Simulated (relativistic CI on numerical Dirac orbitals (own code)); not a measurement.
Np⁴⁺: 5d photoemission

Computed with this model: Dirac-Coulomb-Breit CI, KLI orbitals optimised for each configuration, model QED, valence Slater integrals scaled by 0.8, multiplet model of photoemission in the sudden approximation; configurations [Rn] 5f3 → [Xe] 4f14 5d9 5f3 6s2 6p6; 300 K; Lorentzian 0.8 eV and Gaussian 0.6 eV FWHM. Energies are those of the free ion, without screening or charge transfer. The energies are binding energies and can lie tens of eV above those of solids. S is read from ⟨S²⟩ = S(S + 1).

free ion: ground-state S = 1.38, centroid 153.97 eV. Peaks (eV, height): 147.9 (71), 149.2 (100), 154.3 (18), 155.2 (18), 157.4 (47), 160.3 (7), 165.2 (13), 173.3 (12), 175.3 (8).

Strongest unbroadened transitions for free ion:

```
Energy (eV)  Relative strength
     147.62               65.3
     147.67               75.1
     147.90               59.6
     148.03               37.1
     148.82               63.9
     149.14               71.4
     149.16               97.1
     149.38               70.7
     149.52               50.2
     154.14               20.1
     156.95               25.5
     157.43               46.3
     157.53              100.0
     164.95               20.9
     165.37               29.4
     173.08               31.8
     173.70               24.0
     175.32               24.6
```
